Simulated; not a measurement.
PBE against PBE0 for ZrCl2(OH), multiplicity 2. Each level is taken at its own relaxed geometries (where no basis is named, def2-TZVP with def2 ECPs; DFT functionals carry a dispersion term only where D3 is named).

The structure compared is the lowest at PBE0 among those that both levels reach and that pass the checks made (modes over 15 cm⁻¹, clear bonding, no singlet with degenerate open orbitals and, where defined, T1 under 0.022 for singlets or 0.03 for open shells and <S²> within 0.1 of the pure value). Its geometry at PBE0:

```xyz
5

Zr     0.2673     0.4140     0.0259
Cl     2.6115     0.2515     0.0882
Cl    -0.8493     2.4815     0.0901
O     -0.7560    -1.1736    -0.0766
H     -1.2735    -1.9734    -0.1275
```
Charge 0, spin multiplicity 2.

```tsv
quantity	PBE	PBE0	PBE − PBE0
mean Cl–Zr bond (Å)	2.357	2.351	+0.006
mean O–H bond (Å)	0.965	0.954	+0.011
mean O–Zr bond (Å)	1.903	1.892	+0.012
highest mode (cm⁻¹)	3830	3981	-151
harmonic zero-point energy (kcal/mol)	8.71	9.14	-0.42
```

The ab initio and DFT runs are unrestricted. Only some starts were tried; other isomers or loose complexes may lie lower. Modes are matched by rank, not by symmetry. 

PBE0 is itself an approximate functional, so these are differences between two approximations. Differences are taken before rounding.
Like structures have the same bonds, angles within 12° and torsions within 30°; open shells and d-metal species must also agree within 0.045 Å and 12 % in the top mode, and such a diatomic may not be both longer by over 0.015 Å and stiffer by over 3 % at one level, to screen out the grossest mismatches of electronic state.
Spin–orbit coupling is left out, which matters for heavy atoms. The multiplicity was held at 2; other spin states were not compared, and one may lie lower.
Bonds are judged by distance (1.2 times the sum of covalent radii, 1.32 for bridging hydrogen, 1.5 where pieces are held stiffly; atoms across a flat four-ring of two O, N, S or halogen bridges, and doubly bridged s-block atoms, are not joined).
